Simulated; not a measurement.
Values are calculated unless marked as measured or tabulated.
Question: Mc I, 115 electrons, occupied as [Rn] 5f14 6d10 7s2 7p3 (a chosen configuration; the ground configuration is not known). Code: a radial shooting solver on a logarithmic mesh with Libxc functionals. Model: scalar-relativistic Kohn-Sham, PBEsol, spin-polarised, spherical densities, point nucleus; open shells are filled with parallel spins first (spin-orbit coupling, left out, can overturn this in heavy ions). Some entries of the table are withheld. Estimate them.

orbital,occ.,eigenvalue (hartree),<r^2> (bohr^2),r(max) (bohr)
1s up,1,-7685.435,0.0001247,0.004772
1s down,1,-7685.434,0.0001247,0.004772
2s up,1,-1587.909,0.001811,0.03210
2s down,1,-1587.909,0.001811,0.03210
2p up,3,-1154.028,0.001990,0.03071
2p down,3,-1154.027,0.001990,0.03071
3s up,1,-428.1389,0.01192,0.09384
3s down,1,-428.1384,0.01192,0.09384
3p up,3,-313.1955,0.01491,0.1042
3p down,3,-313.1951,0.01491,0.1042
3d up,5,-250.1855,0.01282,0.08666
3d down,5,-250.1852,0.01282,0.08666
4s up,1,-124.1358,0.05331,0.2086
4s down,1,-124.1352,0.05331,0.2086
4p up,3,-87.13894,0.06982,0.2377
4p down,3,-87.13834,0.06982,0.2377
4d up,5,-63.20523,0.07545,0.2408
4d down,5,-63.20462,0.07545,0.2408
4f up,7,-41.48921,0.06770,0.2023
4f down,7,-41.48862,0.06770,0.2023
5s up,1,-33.27196,0.2035,0.4145
5s down,1,-33.27088,0.2035,0.4145
5p up,3,-20.90241,0.2811,0.4820
5p down,3,-20.90139,0.2810,0.4820
5d up,5,-12.09005,0.3580,0.5292
5d down,5,-12.08875,0.3580,0.5292
6s up,1,-6.58819,0.8146,0.8115
6s down,1,-6.58539,0.8147,0.8115
5f up,7,-4.09438,0.4980,0.5771
5f down,7,-4.09262,0.4979,0.5771
6p up,3,-3.14386,1.298,0.9942
6p down,3,-3.14145,1.295,0.9943
6d up,5,-0.79291,2.508,1.255
6d down,5,-0.78046,2.440,1.252
7s up,1,-0.70582,4.731,(1)
7s down,1,-0.66654,4.564,(2)
7p up,3,-0.17659,11.95,2.666
7p down,0,-0.11094,12.28,2.622

Answer: 
(1) 7s up r(max) (bohr): 1.801
(2) 7s down r(max) (bohr): 1.781

The calculation behind this took 0.57 s of wall time on one thread (processor not recorded).
